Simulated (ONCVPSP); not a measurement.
# Pseudopotential generation for Te: ONCV, PBE, fully relativistic.

The input file (ONCVPSP 4.0.1):

```
# ATOM AND REFERENCE CONFIGURATION
# atsym  z   nc   nv     iexc    psfile
  Te 52.00    6    5        4      upf
#
#   n    l    f
    1    0    2.00
    2    0    2.00
    2    1    6.00
    3    0    2.00
    3    1    6.00
    3    2   10.00
    4    0    2.00
    4    1    6.00
    4    2   10.00
    5    0    2.00
    5    1    2.50
#
# PSEUDOPOTENTIAL AND OPTIMIZATION
# lmax
    3
#
#   l,   rc,      ep,       ncon, nbas, qcut
    0    0.40    0.00    4    9   31.30
    1    1.60    0.00    5   10   10.60
    2    1.00    0.00    4    7    8.70
    3    1.30    0.21    3    6    8.60
#
# LOCAL POTENTIAL
# lloc, lpopt,  rc(5),   dvloc0
    4    5    0.35    0.00
#
# VANDERBILT-KLEINMAN-BYLANDER PROJECTORs
# l, nproj, debl
    0    3    3.00
    1    2    3.90
    2    2    0.90
    3    1    3.40
#
# MODEL CORE CHARGE
# icmod, fcfact, rcfact
    3    3.25    1.55
#
# LOG DERIVATIVE ANALYSIS
# epsh1, epsh2, depsh
   -8.00    5.00    0.04
#
# OUTPUT GRID
# rlmax, drl
    6.00    0.01
#
# TEST CONFIGURATIONS
# ncnf
    4
# nvcnf
#   n    l    f
    5
    4    0    2.00
    4    1    6.00
    4    2   10.00
    5    0    2.00
    5    1    4.00
#
    5
    4    0    2.00
    4    1    6.00
    4    2   10.00
    5    0    2.00
    5    1    3.00
#
    5
    4    0    2.00
    4    1    6.00
    4    2   10.00
    5    0    2.00
    5    1    2.00
#
    5
    4    0    2.00
    4    1    6.00
    4    2   10.00
    5    0    2.00
    5    1    0.00
#
```

Command:

```bash
oncvpspr.x < Te.dat > Te.out
```

Resulting log (shortened: citation, most of the input echo, consistency checks and plot data are left out):

```
ONCVPSP  (Optimized Norm-Conservinng Vanderbilt PSeudopotential)
relativistic version 4.0.1

#   n    l    f        energy (Ha)
    1    0    2.00    -1.1620559D+03
    2    0    2.00    -1.7858349D+02
    2    1    6.00    -1.5725855D+02    -1.6734603D+02
    3    0    2.00    -3.5956889D+01
    3    1    6.00    -2.9457785D+01    -3.1337942D+01
    3    2   10.00    -2.0920443D+01    -2.1313575D+01
    4    0    2.00    -6.5535830D+00
    4    1    6.00    -4.6093172D+00    -4.9663314D+00
    4    2   10.00    -2.0233331D+00    -2.0774044D+00
    5    0    2.00    -1.0275830D+00
    5    1    2.50    -6.4622040D-01    -6.8290650D-01

Reference configufation results
  iterations    22
  all-electron total energy (Ha)   -6.79615461D+03

Begin loop to  construct optimized pseudo wave functions
and semi-local pseudopoentials for all angular momenta

   Wellstate for l =  0  n =  6 kap= -1
     eigenvalue =   1.9724
     asymptotic potential =   2.4724
     half-point radius =  1.5660

Calculating optimized projector #   1

 for l=   0

    Fraction of norm inside rc  0.086231
    Optimizing pswf for qcut=  31.30 a_B^-1,  ecut= 489.93 Ha

optimize: ERROR ps0norm > uunorm, code will stop
```

The run stopped because the continuity conditions at rc already need more norm inside rc than the all-electron wave has, so norm conservation cannot be met.

The run took about 0.61 s on one core of a shared server CPU.
